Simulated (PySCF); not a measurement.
**Atomic charges against the basis set**

C2H10N2Si.
Structure used (PBE0-D3(BJ)/def2-SVP), in Å, numbered top down from 1:
```xyz
15
C2H10N2Si angstrom
C     -2.2584   -0.4452   -0.3797
C     -1.2360    0.6444   -0.0845
N      0.0729    0.4105   -0.6500
Si     1.3940   -0.3865    0.1243
N      2.8565    0.2540   -0.5266
H     -3.2401   -0.2047    0.0589
H     -1.9285   -1.4141    0.0272
H     -2.3974   -0.5720   -1.4657
H     -1.1224    0.7522    1.0078
H     -1.6263    1.6166   -0.4388
H      0.0982    0.4670   -1.6635
H      1.1185   -0.1759    1.5860
H      1.5429   -1.8662   -0.0882
H      3.6888   -0.3214   -0.5698
H      3.0835    1.2379   -0.4411
```

PBE0 throughout (PySCF), one geometry, spherical d and f functions. One conformer (not necessarily the lowest) at the PBE0-D3(BJ)/def2-SVP geometry, without solvent, vibrations or thermal averaging. Atoms taken as equivalent share a column and are averaged. The first 7 of 10 kinds of atom are listed.

Mulliken charges (e):

```tsv
basis	functions	C1	C2	N3	Si4	N5	H6/H7/H8	H9/H10
STO-3G	39	-0.237	-0.061	-0.510	+0.833	-0.599	+0.073	+0.074
6-31G	69	-0.481	-0.144	-0.877	+1.005	-1.002	+0.162	+0.168
pcSseg-0	69	-0.639	-0.262	-1.019	+1.145	-1.063	+0.223	+0.238
6-31G*	94	-0.519	-0.176	-0.715	+0.688	-0.921	+0.172	+0.169
cc-pVDZ	124	-0.093	+0.023	-0.325	+0.411	-0.303	+0.040	+0.038
def2-SVP	124	-0.090	+0.057	-0.451	+0.581	-0.414	+0.039	+0.034
6-311+G(2d,p)	203	-0.493	-0.142	-0.669	+0.971	-0.848	+0.142	+0.130
aug-cc-pVDZ	209	+0.421	+0.802	-0.417	+0.218	-0.299	-0.132	-0.269
def2-TZVP	221	-0.348	-0.099	-0.422	+0.405	-0.638	+0.113	+0.106
IGLO-III	284	-0.333	-0.226	-0.447	+1.006	-0.706	+0.109	+0.111
cc-pVTZ	294	-0.278	-0.091	-0.248	+0.280	-0.349	+0.092	+0.089
pcSseg-2	327	-0.039	+0.123	-0.579	+0.841	-0.585	+0.021	+0.026
```

IAO charges (e):

```
        basis  functions      C1      C2      N3     Si4      N5  H6/H7/H8  H9/H10
       STO-3G         39  -0.406  -0.178  -0.560  +0.921  -0.703    +0.129  +0.126
        6-31G         69  -0.441  -0.148  -0.645  +0.841  -0.820    +0.141  +0.138
     pcSseg-0         69  -0.437  -0.148  -0.640  +0.866  -0.794    +0.140  +0.136
       6-31G*         94  -0.421  -0.128  -0.670  +0.968  -0.838    +0.134  +0.130
      cc-pVDZ        124  -0.420  -0.127  -0.666  +0.960  -0.830    +0.133  +0.129
     def2-SVP        124  -0.410  -0.123  -0.662  +0.976  -0.823    +0.130  +0.126
6-311+G(2d,p)        203  -0.434  -0.135  -0.694  +1.002  -0.874    +0.139  +0.135
  aug-cc-pVDZ        209  -0.432  -0.133  -0.683  +0.967  -0.863    +0.138  +0.134
    def2-TZVP        221  -0.434  -0.133  -0.694  +1.014  -0.872    +0.138  +0.134
     IGLO-III        284  -0.435  -0.135  -0.696  +1.012  -0.876    +0.139  +0.135
      cc-pVTZ        294  -0.435  -0.134  -0.689  +1.000  -0.866    +0.139  +0.134
     pcSseg-2        327  -0.434  -0.134  -0.696  +1.013  -0.875    +0.139  +0.135
```

Some averages cover members that differ in this geometry, most widely: H9/H10, Mulliken in aug-cc-pVDZ -0.303 to -0.236; H6/H7/H8, Mulliken in aug-cc-pVDZ -0.151 to -0.119 e.

Q: Which scheme is steadiest as the basis changes?

A: Largest range over the bases for any column: IAO 0.17 e, Mulliken 1.06 e. IAO charges move least and Mulliken charges most, counted in e. Without the minimal STO-3G basis the ranges are IAO 0.17, Mulliken 1.06 e.

Q: How much do the charges still move between the two largest bases, cc-pVTZ and pcSseg-2?

A: At most, over all atoms: Mulliken 0.560 e, IAO 0.013 e.

Q: What do the same runs give for the total energy, the frontier levels and the dipole moment?

A: 
| basis | energy (Eh) | HOMO (eV) | LUMO (eV) | μ (D) |
| --- | --- | --- | --- | --- |
| STO-3G | -475.1623 | -3.17 | 8.14 | 0.48 |
| 6-31G | -480.7976 | -6.23 | 1.54 | 0.64 |
| pcSseg-0 | -480.1260 | -6.37 | 1.69 | 0.73 |
| 6-31G* | -480.8898 | -6.36 | 1.63 | 1.00 |
| cc-pVDZ | -480.9183 | -6.41 | 1.61 | 1.08 |
| def2-SVP | -480.6892 | -6.47 | 1.59 | 1.05 |
| 6-311+G(2d,p) | -480.9938 | -6.66 | 0.14 | 0.81 |
| aug-cc-pVDZ | -480.9404 | -6.62 | -0.10 | 0.78 |
| def2-TZVP | -481.0109 | -6.64 | 0.88 | 0.93 |
| IGLO-III | -481.0181 | -6.65 | 0.70 | 0.85 |
| cc-pVTZ | -481.0071 | -6.60 | 1.06 | 0.97 |
| pcSseg-2 | -481.0216 | -6.68 | 0.56 | 0.84 |

The dipole is fixed by the density alone, so its range of 0.60 D shows that the density itself changes with the basis, not only its division among atoms.

Timing: 12 timed runs behind this (inputs of 15 atoms) took 3.5 to 56 s of wall time each (median 18 s), on one thread of Arm Neoverse V1. Of these: PBE0/STO-3G NMR shielding, 3.5 s; PBE0/6-31G NMR shielding, 6.7 s; PBE0/def2-SVP NMR shielding, 11 s; PBE0/aug-cc-pVDZ NMR shielding, 26 s; PBE0/IGLO-III NMR shielding, 39 s; PBE0/pcSseg-2 NMR shielding, 56 s. Each time covers all that its run computed. The hosts were shared, so the times are rough.
